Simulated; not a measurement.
Values are calculated unless marked as measured or tabulated.
Species: the bismuth ion Bi4+. Configuration: [Xe] 4f14 5d10 6s1. Code: a radial shooting solver on a logarithmic mesh with Libxc functionals. Model: Dirac Kohn-Sham, PBE, spin-unpolarised, spherical densities, finite nucleus; Fermi nuclear charge, rms radius 5.5211 fm.

Normalised radial functions P(r) = r R(r) (large component), r in bohr:

```
   r/bohr * 4f5/2, o 5d3/2 (the largest magnitude, 1.56, reaches the edge; | marks zero, & curves that meet)
 0.002259                             &
 0.003014                             &
 0.004052                             &
 0.005447                             &
 0.007265                             &
 0.009768                             &
  0.01303                             &
  0.01752                             &
  0.02355                             *o
  0.03141                             * o
  0.04223                             |* o
  0.05632                             |*  o
  0.07573                             |  *  o
   0.1018                             |     &
   0.1358                             |   o      *
   0.1826                            o|                *
   0.2435                      o      |                       *
   0.3274                    o        |                          *
   0.4402                         o   |                        *
   0.5871                             |     o           *
   0.7893                             |         *    o
    1.053                             |   *             o
    1.415                             |*            o
    1.903                             *       o
    2.538                             *  o
    3.412                             *o
    4.551                             &
    6.119                             &
```

4f5/2: eigenvalue -196.39 eV, 0 radial nodes, <r> = 0.438 bohr, 90 % of the charge inside 0.693 bohr. 5d3/2: eigenvalue -69.277 eV, 2 radial nodes at r = 0.177, 0.504 bohr, <r> = 1.18 bohr, 90 % of the charge inside 1.76 bohr.

The run behind this took 0.15 s on one thread (processor not recorded).
